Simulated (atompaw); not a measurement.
## Building the PAW (atompaw) potential for platinum (PBE, scalar-relativistic).

atompaw 4.2.0.5 input, output lines left out:

```
Pt 78
GGA-PBE scalarrelativistic loggrid 2001 logderivrange -10 5 376
6 6 5 4 0 0
6 1 0
5 2 8
0 0 0
c
c
c
c
v
v
c
c
c
v
v
c
c
v
c
2
2.05 1.60 1.65 1.45
n
n
y
1.9
n
custom rrkj vanderbiltortho sinc
3 0 ultrasoft
1.55
0.45
1.25
2.05
1.90
2.05
```

Question: Does the generator finish with these settings?

Answer: No. atompaw 4.2.0.5 stopped with "atompaw: The overlap operator has at least one negative eigenvalue!": the overlap operator built from these waves and projectors is not positive definite.

Cost: the atompaw run behind this lasted 13 s of wall time on one thread (processor not recorded).
